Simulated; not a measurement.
All-electron atom: P+ in [He] 2s2 2p5 3s2 3p2 4p1 (not the ground configuration).

Calculated with a radial shooting solver on a logarithmic mesh with Libxc functionals: scalar-relativistic Kohn-Sham, PBE, spin-polarised, spherical densities, point nucleus; open shells are filled with parallel spins first.

Energy parts (eV):
| part | energy |
|---|---|
| total | -9151.436 |
| kinetic | 9182.338 |
| electron-nucleus | -21432.674 |
| Hartree | 3689.065 |
| exchange-correlation | -590.165 |

Orbitals (lengths in bohr, moments of r in powers of bohr):
| orbital | occ. | eigenvalue (eV) | <r^2> |
|---|---|---|---|
| 1s up | 1 | -2136.544 | 0.01444 |
| 1s down | 1 | -2134.360 | 0.01441 |
| 2s up | 1 | -214.0709 | 0.3041 |
| 2s down | 1 | -210.2542 | 0.3066 |
| 2p up | 3 | -166.3686 | 0.2690 |
| 2p down | 2 | -161.9987 | 0.2728 |
| 3s up | 1 | -33.3049 | 3.052 |
| 3s down | 1 | -30.2516 | 3.140 |
| 3p up | 2 | -22.9294 | 3.790 |
| 3p down | 0 | -20.0290 | 4.021 |
| 4p up | 1 | -5.8678 | 30.45 |

The highest occupied level is 4p up at -5.868 eV. The configuration is held as typed, so some empty levels lie below it. The density falls to 0.001 e/bohr^3 at r = 4.66 bohr.

Run on one thread of a shared host, so times are rough (Arm Neoverse V2): 0.11 s of CPU time, 0.11 s wall, 14 iterations on 2546 mesh points.
